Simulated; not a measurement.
BeMeNp (C6H14Be). The state is a singlet with charge 0. Geometry PBE-D4/def2-SVP; atoms count from 1.

```tsv
atom	x (Å)	y (Å)	z (Å)
Be1	-0.931	1.293	-1.018
C2	-2.262	1.514	-2.021
C3	0.408	1.072	-0.007
C4	0.615	-0.369	0.537
C5	1.860	-0.428	1.444
C6	-0.623	-0.793	1.352
C7	0.802	-1.342	-0.642
H8	-3.219	1.251	-1.517
H9	-2.208	0.886	-2.939
H10	-2.369	2.566	-2.367
H11	1.333	1.392	-0.547
H12	0.336	1.779	0.856
H13	2.771	-0.130	0.886
H14	2.027	-1.451	1.844
H15	1.755	0.261	2.307
H16	-0.799	-0.102	2.202
H17	-1.541	-0.792	0.723
H18	-0.507	-1.817	1.766
H19	-0.090	-1.349	-1.307
H20	1.678	-1.057	-1.261
H21	0.962	-2.383	-0.291
```

Question: Estimate the Mulliken populations from the PBE0/def2-TZVP orbitals of the program.

Answer: 
```json
{"atom": "Be1", "charge (e)": "0.20"}
{"atom": "C2", "charge (e)": "-0.50"}
{"atom": "C3", "charge (e)": "-0.28"}
{"atom": "C4", "charge (e)": "0.05"}
{"atom": "C5", "charge (e)": "-0.36"}
{"atom": "C6", "charge (e)": "-0.38"}
{"atom": "C7", "charge (e)": "-0.38"}
{"atom": "H8", "charge (e)": "0.13"}
{"atom": "H9", "charge (e)": "0.13"}
{"atom": "H10", "charge (e)": "0.13"}
{"atom": "H11", "charge (e)": "0.10"}
{"atom": "H12", "charge (e)": "0.10"}
{"atom": "H13", "charge (e)": "0.12"}
{"atom": "H14", "charge (e)": "0.11"}
{"atom": "H15", "charge (e)": "0.12"}
{"atom": "H16", "charge (e)": "0.12"}
{"atom": "H17", "charge (e)": "0.12"}
{"atom": "H18", "charge (e)": "0.12"}
{"atom": "H19", "charge (e)": "0.12"}
{"atom": "H20", "charge (e)": "0.12"}
{"atom": "H21", "charge (e)": "0.12"}
```
Mulliken values and Mayer orders depend strongly on the basis.

Question: And the Mayer bond orders between bonded heavy atoms (over 0.3)?

Answer: Be1–C2 1.02 (1.68 Å); Be1–C3 1.06 (1.69 Å); C3–C4 0.97 (1.55 Å); C4–C5 0.97 (1.54 Å); C4–C6 0.98 (1.54 Å); C4–C7 0.98 (1.54 Å).
